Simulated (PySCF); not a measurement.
**Finite-field polarisability of Cu⁺ (copper, charge +1)**

[Ar] 3d10, closed-shell 1S. Computed with PySCF 2.14 in aug-cc-pVTZ-PP with one added diffuse shell each of s, p, d, f, g type with ECP10MDF (7s7p6d4f3g, 113 functions), with scalar relativity through the core potential. Frozen: 3s2 3p6. Energy changes in a uniform field (μhartree):

| axis | F (au) | HF | MP2 | CCSD | CCSD(T) |
| --- | --- | --- | --- | --- | --- |
| x | 0.0061 | -98.761 | -138.736 | -120.679 | -129.793 |
| x | 0.0122 | -395.362 | -555.752 | -483.374 | -520.000 |

(1) Derive α along x at CCSD(T) from the two fields.

(2) And the mean polarisability at each level?

The same two fields give the second hyperpolarisability, to two digits from the fit; its basis error is larger: HF 460, MP2 1200, CCSD 950, CCSD(T) 1200 au.

Answers

(1) With ΔE = −αF²/2 − γF⁴/24, α = −(16 ΔE(F) − ΔE(2F))/(6F²) = 6.973 bohr³.

(2) HF 5.307, MP2 7.453, CCSD 6.483, CCSD(T) 6.973 bohr³.
